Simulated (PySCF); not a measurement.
CaF (SMILES [F][Ca+]), charge +1, singlet, geometry from GFN2-xTB (such geometries of metal compounds can be far from the true shape).

The PySCF input:
```python
from pyscf import gto, scf

mol = gto.M(
    atom='''
Ca   -0.00000000   -0.00000000   -0.61305209
F     0.00000000    0.00000000    1.36233797
''',
    basis='def2-svp',
    charge=1,
    verbose=4,
)

mf = scf.RHF(mol)
mf.kernel()
mf.analyze()
```

Problem. Estimate the HOMO-LUMO gap that HF/def2-SVP (PySCF) returns for this input.

Solution. 13.44 eV

Problem. Give the nuclear repulsion energy at the level HF/def2-SVP.

Solution. 48.2193 Eh

Problem. What total energy does HF/def2-SVP give?

Solution. -775.8894 Eh

Problem. What HOMO energy does HF/def2-SVP give?

Solution. -18.92 eV

Problem. Predict the number of basis functions from HF/def2-SVP.

Solution. 38
